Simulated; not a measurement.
The potassium ion K+, 18 electrons, occupied as [Ar].

All-electron calculation, scalar-relativistic Kohn-Sham, PBE, spin-polarised, spherical densities, point nucleus. Program: a radial shooting solver on a logarithmic mesh with Libxc functionals.

Energy parts (hartree):
part                       energy
total                  -601.92825
kinetic                 605.54607
electron-nucleus      -1428.50183
Hartree                 254.27534
exchange-correlation    -33.24782

Orbitals (lengths in bohr, moments of r in powers of bohr; r(90%) holds 90 % of the orbital's charge):
orbital  occ.  eigenvalue (hartree)      <r^4>     <r^2>  r(90%)
1s          2             -129.6674  0.0002014  0.008837   0.145
2s          2             -13.21395    0.05661    0.1781   0.604
2p          6             -10.52073    0.04877    0.1524   0.579
3s          2              -1.52335      5.713     1.857    1.91
3p          6              -0.91447      10.59     2.414    2.22

The highest occupied level is 3p at -24.884 eV. The density falls to 0.001 e/bohr^3 at r = 3.31 bohr.

Time and hardware: the calculation behind this took 0.19 s (wall time) on one thread of Arm Neoverse N1. The host was shared with other jobs.
